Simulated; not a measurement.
Task: Charge is removed step by step from the 6s1/2 level of the rhenium ion Re+, starting from [Xe] 4f14 5d5 6s1. Calculated with a radial shooting solver on a logarithmic mesh with Libxc functionals: Dirac Kohn-Sham, PBE, spin-unpolarised, spherical densities, point nucleus; open shells fill j = l - 1/2 first. At the starting occupation the eigenvalue is -12.581 eV. Estimate the energy to remove one whole electron from this level, the eigenvalue at the end, and how far E(n) bends from a straight line.

Result: Delta-SCF 16.214 eV; final eigenvalue -19.944 eV; the deviation from the straight line is -0.921 eV at 0.5 electron removed, the largest on the grid computed. Slater's transition state (half an electron removed) gives 16.190 eV. Integrating minus the eigenvalue over the occupation (Janak's theorem) gives 16.214 eV. The mean slope of the eigenvalue, de/dn, is 7.36 eV per electron. Ionisation energy of Re+ in the NIST Atomic Spectra Database: 16.6 eV (semi-empirical).

Beside tabulated values, note that spin-unpolarised runs miss the spin-polarisation part of the exchange energy of open shells.

Cost: 9 timed runs behind this took 0.17 to 0.18 s of wall time each (median 0.17 s), on one thread (processor not recorded).
